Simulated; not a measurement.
The numbers below are computed, except where a source is named.
All-electron atom: Fr I in [Rn] 7s1.

Code: a radial shooting solver on a logarithmic mesh with Libxc functionals. Model: Dirac Kohn-Sham, LDA (Slater exchange, VWN5 correlation), spin-unpolarised, spherical densities, finite nucleus; Fermi nuclear charge, rms radius 5.6951 fm.

Energy parts (hartree):
part                       energy
total                 -24305.8640
kinetic                28926.1962
electron-nucleus      -62032.0783
Hartree                 9220.2317
exchange-correlation    -420.2136

Orbitals (lengths in bohr, moments of r in powers of bohr; r(90%) holds 90 % of the orbital's charge):
\begin{tabular}{lrrr}
orbital & occ. & eigenvalue (hartree) & r(90%) \\ \hline
1s1/2 & 2 & -3712.575 & 0.0273 \\
2s1/2 & 2 & -678.6132 & 0.0969 \\
2p1/2 & 2 & -653.7972 & 0.0843 \\
2p3/2 & 4 & -547.0141 & 0.0970 \\
3s1/2 & 2 & -167.3500 & 0.236 \\
3p1/2 & 2 & -155.9561 & 0.228 \\
3p3/2 & 4 & -131.7317 & 0.251 \\
3d3/2 & 4 & -113.0717 & 0.226 \\
3d5/2 & 6 & -108.0187 & 0.233 \\
4s1/2 & 2 & -40.44152 & 0.502 \\
4p1/2 & 2 & -35.38184 & 0.507 \\
4p3/2 & 4 & -29.24411 & 0.557 \\
4d3/2 & 4 & -21.01359 & 0.572 \\
4d5/2 & 6 & -19.87115 & 0.588 \\
4f5/2 & 6 & -9.09913 & 0.618 \\
4f7/2 & 8 & -8.81894 & 0.626 \\
5s1/2 & 2 & -8.10876 & 1.06 \\
5p1/2 & 2 & -6.24201 & 1.13 \\
5p3/2 & 4 & -4.91711 & 1.25 \\
5d3/2 & 4 & -2.21708 & 1.50 \\
5d5/2 & 6 & -2.03361 & 1.55 \\
6s1/2 & 2 & -1.04587 & 2.53 \\
6p1/2 & 2 & -0.57900 & 3.00 \\
6p3/2 & 4 & -0.40918 & 3.47 \\
7s1/2 & 1 & -0.08571 & 8.01 \\
\end{tabular}

The highest occupied level is 7s1/2 at -2.332 eV. Summed over all electrons, <r^2> = 99.48 bohr^2, which gives a Langevin (diamagnetic) susceptibility term of -78.8 x 10^-6 cm^3/mol. The density falls to 0.001 e/bohr^3 at r = 4.93 bohr.

Cost: the run behind this needed 0.17 s on one thread (processor not recorded).
